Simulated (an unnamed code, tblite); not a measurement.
Cost and result up the ladder for trans-[Co(CN)2(NH3)4]+ (C₂H₁₂CoN₆⁺) (21 atoms). Total charge 1; singlet. Geometry: r2SCAN-D4/def2-SVP.

```xyz
21

Co    0.0001   -0.0004    0.0004
C    -1.2828    0.6423    1.2514
N    -2.0774    1.0372    2.0141
C     1.2824   -0.6424   -1.2517
N     2.0739   -1.0339   -2.0193
N    -1.4369   -0.2367   -1.3377
H    -1.0787   -0.1920   -2.2974
H    -2.1771    0.4638   -1.2266
H    -1.9116   -1.1406   -1.2622
N     1.4267    0.2420    1.3485
H     2.2357   -0.3599    1.1627
H     1.0876    0.0576    2.2980
H     1.7923    1.1978    1.3786
N    -0.2898   -1.8495    0.6391
H    -1.2104   -1.9644    1.0757
H     0.3915   -2.1417    1.3452
H    -0.1949   -2.5324   -0.1193
N     0.3010    1.8435   -0.6486
H     1.2693    1.9850   -0.9538
H     0.0722    2.5432    0.0650
H    -0.2729    2.0816   -1.4622
```

The unnamed code on 4 threads of Arm Neoverse V2 on a shared host; xTB runs through tblite. Times are rough, summed over both states, and most runs start from the orbitals of an earlier one. No level here is sound enough to serve as a yardstick. The other state is a triplet at its own geometry.

The 6-31G sets use Cartesian d functions. The xTB rows come from tblite. B3LYP takes the VWN-RPA correlation. The name describes the singlet; other states may take another shape.

Run but left out: HF/6-31G (singlet: restricted singlet, unstable in another Hartree–Fock run and untested here); HF/def2-SVP, MP2/def2-SVP (singlet: restricted singlet, unstable towards broken spin symmetry).

xTB has no spin-polarisation term.

| level | functions | wall time | triplet − singlet (eV) | remarks |
| --- | --- | --- | --- | --- |
| GFN2-xTB | 53 | – | 0.92 | – |
| GFN1-xTB | 65 | – | 1.74 | – |
| B3LYP-D4/6-31G | 125 | 22 s | 0.84 | restricted SCF unstable in HF (singlet) |
| PBE-D4/def2-TZVP (with forces) | 365 | 48 s | 1.20 | restricted SCF unstable in HF (singlet) |
| BLYP-D4/def2-TZVP (with forces) | 365 | 51 s | 1.12 | restricted SCF unstable in HF (singlet) |
| r2SCAN-D4/def2-TZVP | 365 | 1.8 min | 1.07 | restricted SCF unstable in HF (singlet) |
| PBE0-D4/def2-TZVP | 365 | 1.8 min | 0.83 | restricted SCF unstable in HF (singlet) |
